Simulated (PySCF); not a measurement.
Compound: C7H15GaO.
Bonds: C1–C2 (double), C2–C3, C3–Ga4, Ga4–O5, O5–C6, C6–C7, C7–C8, C8–C9, O5–C9. Hydrogens: H10, H11 on C1; H12 on C2; H13, H14 on C3; H15, H16 on Ga4; H17, H18 on C6; H19, H20 on C7; H21, H22 on C8; H23, H24 on C9.

Computed with PySCF 2.14.0, PBE0-D3(BJ)/def2-SVP geometry optimisation, gas phase.

**Question.** List the bond lengths, angles and torsions at this level.

**Answer.** 
```
                   bond  length (Å)
                  C1=C2       1.340
                  C2–C3       1.482
                 C3–Ga4       2.005
                 Ga4–O5       2.133
           O5–C6, O5–C9       1.430
           C6–C7, C8–C9       1.527
                  C7–C8       1.543
                 C1–H10       1.095
                 C1–H11       1.093
                 C2–H12       1.099
         C3–H13, C3–H14       1.102
       Ga4–H15, Ga4–H16       1.586
C6–H17 and 3 like bonds       1.100
C7–H19 and 3 like bonds       1.099
```

Bonds in one row agree within 0.01 Å and their mean is given. A selection of angles:
```
      angle  degrees
  C2–C1–H10    121.5
  C2–C1–H11    121.4
 H10–C1–H11    117.1
   C1–C2–C3    127.2
  C1–C2–H12    117.4
  C3–C2–H12    115.3
  C2–C3–Ga4    111.9
  C2–C3–H13    111.3
 Ga4–C3–H13    108.2
 Ga4–C3–H14    105.9
 H13–C3–H14    108.0
  C3–Ga4–O5    100.4
 C3–Ga4–H15    115.9
 C3–Ga4–H16    119.4
 O5–Ga4–H15     96.7
 O5–Ga4–H16     96.4
H15–Ga4–H16    119.3
  Ga4–O5–C6    117.0
  Ga4–O5–C9    119.2
   C6–O5–C9    106.0
   O5–C6–C7    105.3
  O5–C6–H17    107.8
  C7–C6–H17    112.0
  C7–C6–H18    115.1
 H17–C6–H18    108.7
   C6–C7–C8    104.2
  C6–C7–H19    110.9
  C8–C7–H19    112.5
  C8–C7–H20    110.8
 H19–C7–H20    107.7
  C9–C8–H22    110.0
   O5–C9–C8    104.5
```

Torsions: C1–C2–C3–Ga4 -96° (anticlinal); C2–C3–Ga4–O5 -40° (synclinal); C3–Ga4–O5–C6 84° (synclinal); Ga4–O5–C6–C7 98° (anticlinal); O5–C6–C7–C8 18° (synperiplanar); C6–C7–C8–C9 6° (synperiplanar); C7–C8–C9–O5 -28° (synperiplanar); Ga4–O5–C9–C8 -93° (anticlinal). The mirror-image conformer, all signs reversed, is as good.

The C–C distances run from 1.340 Å (C1=C2, drawn double) to 1.543 Å (C7–C8, drawn single), a spread of 0.203 Å. O5 (oxygen bonded to 2 C and Ga) is pyramidal (angles 119.2°, 117.0° and 106.0°, sum 342.1°, 0.40 Å off the plane of its three neighbours). Of the pairs four or more bonds apart, C2···H18 is among the closest relative to their van der Waals radii: 2.78 Å, 96 % of the sum of Bondi's values. The 5-membered ring O5–C6–C7–C8–C9 has internal angles of 103.7° to 106.0° (sum 524°, against 540° for a flat polygon); it is puckered, 0.17 Å rms from its mean plane, widest ring torsion 41°. Ga4 (gallium bonded to C, O and 2 H) has angles from 96.4° to 119.4°.

Point group: C1 (no symmetry element, even within 0.4 Å). No frequency check. The numbers are those of one conformer.

Cost: the PBE0-D3(BJ)/def2-SVP geometry optimisation behind this (24 atoms in its input) took 14 min of wall time on one thread of Intel Xeon Platinum 8488C, with a peak memory of 1 GiB. The host was shared with other jobs, which can slow a run.
